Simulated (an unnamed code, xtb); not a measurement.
**Two isomers of C5H9ClF2**

Structure I is `C[C@H](CCl)CC(F)F`, a singlet and structure II is `CC(C)(F)[C@](C)(F)Cl`, a singlet. Both are isolated molecules in the gas phase, relaxed with r2SCAN-D4/def2-SVP, each in the lowest conformer that the search found.

Quicker runs give these differences E(II) − E(I): GFN2-xTB −2.18 kcal/mol; HF/STO-3G −0.83 kcal/mol (at GFN2-xTB geometries); r2SCAN-D4/def2-SVP//GFN2-xTB −3.35 kcal/mol.

Task: Estimate E(II) − E(I) at the level CCSD(T)/def2-SVP + ΔMP2/def2-TZVPP.

Result: Too close to call at this level: CCSD(T)/def2-SVP + ΔMP2/def2-TZVPP gives E(II) − E(I) = −0.81 kcal/mol.

Level by level:

```csv
level,geometry,E(II) − E(I) (kcal/mol),departure from the last row (kcal/mol),"job, with rough time for the two"
GFN2-xTB,GFN2-xTB,−2.18,−1.37,optimisation
HF/STO-3G,GFN2-xTB,−0.83,−0.01,"single point, 0.46 s"
r2SCAN-D4/def2-SVP//GFN2-xTB,GFN2-xTB,−3.35,−2.54,"single point, 4.9 s"
r2SCAN-D4/def2-SVP,r2SCAN-D4/def2-SVP,−3.25,−2.44,"optimisation, 38 s"
HF/def2-SVP,r2SCAN-D4/def2-SVP,+2.26,+3.07,part of the CCSD(T) run
MP2/def2-SVP,r2SCAN-D4/def2-SVP,−1.49,−0.68,part of the CCSD(T) run
CCSD(T)/def2-SVP,r2SCAN-D4/def2-SVP,−1.59,−0.77,single point
CCSD(T)/def2-SVP + ΔMP2/def2-TZVPP,r2SCAN-D4/def2-SVP,−0.81,,"single point, 2.8 min"
```

As drawn, both hold the same kinds of bond in the same numbers. Structure I has 1 methyl group, II 3.

The largest departure from CCSD(T)/def2-SVP + ΔMP2/def2-TZVPP is that of HF/def2-SVP, 3.07 kcal/mol. The last row adds to CCSD(T) the change of the MP2 difference between the two basis sets, here +0.77 kcal/mol.

With thermal terms from frequencies at re-optimised GFN2-xTB minima (ideal gas, soft modes damped towards free rotors, one conformer each, 298.15 K, 1 atm): the zero-point term adds −1.33 kcal/mol; ΔH is −1.80 and ΔG −1.69 kcal/mol.

The correlated steps freeze 12 core orbitals. Run with the unnamed code, xtb 6.7.1; the last row on 4 threads of Arm Neoverse V2 on a shared host.

Wall time of the runs with 17 atoms in the input: unnamed code (10 runs), 0.22 to 71 s each. They ran on 4 threads of Arm Neoverse V2. Each time covers all that its run computed. The machines were shared with other jobs. The unnamed code was a development build.
